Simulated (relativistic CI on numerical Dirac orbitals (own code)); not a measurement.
Radial Dirac CI calculation of Cn⁶⁴⁺.

Command:

```sh
python run_levels.py task.json out
```

Input:

```
atom Cn  Z=112  charge=64  electrons=48
nucleus A=285  rms_radius_fm=6.0716
hamiltonian dirac-coulomb  breit=on  qed=on  c_scale=1
orbitals kli  potential=per-configuration
slater_scale 1
correlation none
mixing on
grid step=0.0125 r_max=3.1
scf mixing=0.4 start=green max_iterations=150 tolerance=1e-06 node_fill=0.5
configurations
  [Kr] 4d10 4f2
  [Ar] 3d10 4s2 4p5 4d10 4f3
  [Kr] 4d10 4f 5s
  [Kr] 4d10 4f 5p
  [Kr] 4d10 5s2
end
```

Output:

```
SCF 1: [Kr] 4d10 4f2
 iter      energy (Ha)   residual   last orbital (Ha)
    1    -43575.784325   1.01e+01   -256.20945
    2    -43936.271163   5.64e+00   -206.80781
    3    -44090.276299   2.73e-01   -154.45626
    4    -44091.368992   1.70e-01   -155.70987
    5    -44091.333774   2.37e-03   -154.23224
    6    -44091.332284   4.15e-04   -154.22169
    7    -44091.332130   4.43e-05   -154.21714
    8    -44091.332171   5.82e-07   -154.21756
SCF 2: [Ar] 3d10 4s2 4p5 4d10 4f3
 iter      energy (Ha)   residual   last orbital (Ha)
    1    -43524.491313   1.01e+01   -256.20945
    2    -43889.205450   5.63e+00   -206.64717
    3    -44044.529907   2.75e-01   -154.27195
    4    -44045.677528   1.74e-01   -155.58301
    5    -44045.647019   2.64e-03   -154.06103
    6    -44045.645666   7.99e-04   -154.05120
    7    -44045.645144   5.74e-05   -154.04355
    8    -44045.645197   1.25e-06   -154.04409
    9    -44045.645200   7.45e-07   -154.04411
SCF 3: [Kr] 4d10 4f 5s
 iter      energy (Ha)   residual   last orbital (Ha)
    1    -43563.644276   1.00e+01   -182.33330
    2    -43912.894663   5.64e+00   -156.41427
    3    -44062.750806   2.61e-01   -128.14235
    4    -44063.712991   1.63e-01   -128.22275
    5    -44063.673414   1.98e-03   -127.38814
    6    -44063.671848   2.69e-04   -127.38391
    7    -44063.672118   2.83e-05   -127.38263
    8    -44063.672147   1.36e-06   -127.38270
    9    -44063.672147   7.49e-07   -127.38270
SCF 4: [Kr] 4d10 4f 5p
 iter      energy (Ha)   residual   last orbital (Ha)
    1    -43550.542167   1.00e+01   -158.56988
    2    -43899.896614   5.64e+00   -135.51624
    3    -44049.805985   2.61e-01   -110.79875
    4    -44050.751722   1.62e-01   -110.78516
    5    -44050.713952   1.71e-03   -110.06271
    6    -44050.712681   2.76e-04   -110.05994
    7    -44050.712920   2.83e-05   -110.05869
    8    -44050.712948   1.22e-06   -110.05875
    9    -44050.712947   6.65e-07   -110.05874
SCF 5: [Kr] 4d10 5s2
 iter      energy (Ha)   residual   last orbital (Ha)
    1    -43550.285310   1.00e+01   -182.33330
    2    -43888.565031   5.62e+00   -156.62545
    3    -44034.456302   2.51e-01   -128.51121
    4    -44035.312374   1.53e-01   -128.57470
    5    -44035.269247   1.33e-03   -127.78241
    6    -44035.268325   2.40e-04   -127.78036
    7    -44035.268571   1.57e-05   -127.77927
    8    -44035.268587   9.03e-07   -127.77931
orbital energies (Ha): 3d5/2 -353.8555  4s -228.5671  4d3/2 -176.2916  4d5/2 -170.8507  4p1/2 -220.2651  4p3/2 -188.8569  4f5/2 -155.9845  4f7/2 -154.2176
configuration averages (Ha): Dirac-Coulomb, Breit, QED
  4p6 4f2                     -44091.332171   77.331752   56.765263
  4p5 4f3                     -44045.645200   77.012415   56.695743
  4p6 4f 5s                   -44063.672147   77.433992   56.886893
  4p6 4f 5p                   -44050.712947   77.436053   56.802759
  4p6 5s2                     -44035.268587   77.540801   57.009626
levels: no., configuration, term, J, E (cm-1), weight
   1 4p6 4f2                3H   4                0.0  0.78
   2 4p6 4f2                3F   2            54620.9  0.64
   3 4p6 4f2                3P   0           197729.7  0.68
   4 4p6 4f2                3H   5           363252.3  1.00
   5 4p6 4f2                1G   4           389504.5  0.43
   6 4p6 4f2                3F   3           394527.1  1.00
   7 4p6 4f2                1I   6           458308.2  0.74
   8 4p6 4f2                3P   2           461905.1  0.52
   9 4p6 4f2                3P   1           502539.7  1.00
  10 4p6 4f2                3H   6           757666.0  0.74
  11 4p6 4f2                3F   4           767018.6  0.59
  12 4p6 4f2                1D   2           844571.1  0.49
  13 4p6 4f2                1S   0           986684.7  0.68
  14 4p6 4f 5s              3F*  2          6370472.4  1.00
lowest total energy -43959.375183 Ha
end: converged
```

Against the reference input this run has: SCF tolerance 1e-06, node fill of the KLI weights 0.5. The reference run ends at -43959.234778 Ha with Breit and QED terms.
